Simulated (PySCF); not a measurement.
Isomers of C7H13FO2, from PySCF, PBE0-D3(BJ)/def2-SVP geometry optimisation, gas phase. One conformer each, no zero-point energy, no frequencies.

Task: Which isomer lies lowest at this level?
A. `[CH3:1][CH2:2][O:3][C@@H:4]1[CH2:5][C@@H:6]1[C@H:7]([F:8])[O:9][CH3:10]` with C1–C2–O3–C4 -178°, C2–O3–C4–C5 158°, C5–C6–C7–F8 -155°, C6–C7–O9–C10 -173°: A = 1945, B = 822.4, C = 664.1 MHz, dipole 0.41 D
B. `[CH3:1][O:2][CH:3]([O:4][CH3:5])/[C:6]([CH3:7])=[C:8](/[CH3:9])[F:10]` with C1–O2–C3–O4 -165°, O2–C3–O4–C5 64°, O2–C3–C6–C7 66°: A = 1801, B = 869.7, C = 801.1 MHz, dipole 1.08 D
C. `[CH3:1][CH2:2][CH2:3][C@@H:4]1[O:5][CH2:6][CH2:7][O:8][C@H:9]1[F:10]` with C1–C2–C3–C4 177°, C2–C3–C4–O5 -63°, C3–C4–O5–C6 179°, C4–O5–C6–C7 58°, O5–C6–C7–O8 -56°, C6–C7–O8–C9 57°: A = 2272, B = 813.3, C = 630.2 MHz, dipole 1.93 D
D. `[CH3:1][CH2:2][O:3]/[C:4]([O:5][CH3:6])=[C:7](/[CH3:8])[CH2:9][F:10]` with C1–C2–O3–C4 -85°, C2–O3–C4–O5 -69°, O3–C4–O5–C6 -45°, C4–C7–C9–F10 -107°: A = 1505, B = 1127, C = 719.7 MHz, dipole 2.61 D

Result: C. That is `CCC[C@@H]1OCCO[C@H]1F`, 21.3 kcal/mol below the next.

```json
{"SMILES": "CCC[C@@H]1OCCO[C@H]1F", "mapped SMILES": "[CH3:1][CH2:2][CH2:3][C@@H:4]1[O:5][CH2:6][CH2:7][O:8][C@H:9]1[F:10]", "E (Eh)": "-523.90017", "relative (kcal/mol)": "0.0", "relative (kJ/mol)": "0.0", "dipole (D)": "1.93"}
{"SMILES": "CCO/C(OC)=C(/C)CF", "mapped SMILES": "[CH3:1][CH2:2][O:3]/[C:4]([O:5][CH3:6])=[C:7](/[CH3:8])[CH2:9][F:10]", "E (Eh)": "-523.86625", "relative (kcal/mol)": "21.3", "relative (kJ/mol)": "89.1", "dipole (D)": "2.61"}
{"SMILES": "COC(OC)/C(C)=C(/C)F", "mapped SMILES": "[CH3:1][O:2][CH:3]([O:4][CH3:5])/[C:6]([CH3:7])=[C:8](/[CH3:9])[F:10]", "E (Eh)": "-523.86312", "relative (kcal/mol)": "23.3", "relative (kJ/mol)": "97.3", "dipole (D)": "1.08"}
{"SMILES": "CCO[C@@H]1C[C@@H]1[C@H](F)OC", "mapped SMILES": "[CH3:1][CH2:2][O:3][C@@H:4]1[CH2:5][C@@H:6]1[C@H:7]([F:8])[O:9][CH3:10]", "E (Eh)": "-523.86070", "relative (kcal/mol)": "24.8", "relative (kJ/mol)": "103.6", "dipole (D)": "0.41"}
```

As drawn, the highest has a three-membered ring, which the lowest lacks.

Run times: 4 timed runs behind this (PBE0-D3(BJ)/def2-SVP geometry optimisation; inputs of 23 atoms) took 3.2 to 5.5 min of wall time each, on one thread of Arm Neoverse V1 or Arm Neoverse V2. The hosts were shared with other jobs.
